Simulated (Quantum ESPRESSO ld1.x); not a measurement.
All-electron atom: the cerium ion Ce38+ in [Ar] 3d2.

Calculated with ld1.x of Quantum ESPRESSO 7.5: Dirac Kohn-Sham, relativistic LDA (MacDonald-Vosko exchange, VWN5 correlation), spin-unpolarised, spherical densities, point nucleus; open shells fill j = l - 1/2 first.

Energy parts (Ry):
| part | energy |
|---|---|
| total | -15420.03 |
| kinetic | 16640.63 |
| electron-nucleus | -34346.52 |
| Hartree | 2525.52 |
| exchange-correlation | -239.66 |

Orbitals (lengths in bohr, moments of r in powers of bohr; r(max) is where P^2 peaks):
| orbital | occ. | eigenvalue (Ry) | <r^4> | r(max) | <r> | small-component weight |
|---|---|---|---|---|---|---|
| 1s1/2 | 2 | -3089.60 | 1.801e-06 | 0.01580 | 0.02467 | 4.58e-02 |
| 2s1/2 | 2 | -617.812 | 0.0002832 | 0.08924 | 0.1042 | 1.01e-02 |
| 2p1/2 | 2 | -593.352 | 0.0001769 | 0.06792 | 0.08746 | 1.01e-02 |
| 2p3/2 | 4 | -560.416 | 0.0002188 | 0.07310 | 0.09347 | 9.53e-03 |
| 3s1/2 | 2 | -226.786 | 0.008747 | 0.2445 | 0.2599 | 3.62e-03 |
| 3p1/2 | 2 | -217.339 | 0.007672 | 0.2298 | 0.2471 | 3.57e-03 |
| 3p3/2 | 4 | -209.541 | 0.008834 | 0.2396 | 0.2568 | 3.42e-03 |
| 3d3/2 | 2 | -194.884 | 0.005671 | 0.1874 | 0.2237 | 3.28e-03 |
| 3d5/2 | 0 | -193.063 | 0.005922 | 0.1901 | 0.2267 | 3.24e-03 |

The highest occupied level is 3d3/2 at -2651.5 eV. For comparison, the ionisation energy in NIST's Atomic Spectra Database is 2706 eV (theoretical). In exact Kohn-Sham theory the highest level is minus the ionisation energy, but local and semilocal functionals leave it too shallow, through self-interaction and a potential that decays too fast; potentials with the right tail come closer. The density falls to 0.001 e/bohr^3 at r = 0.78 bohr.

Beside tabulated values, note that spin-unpolarised runs miss the spin-polarisation part of the exchange energy of open shells.

Run time: the run behind this needed 1.3 s of wall time on one thread (processor not recorded).
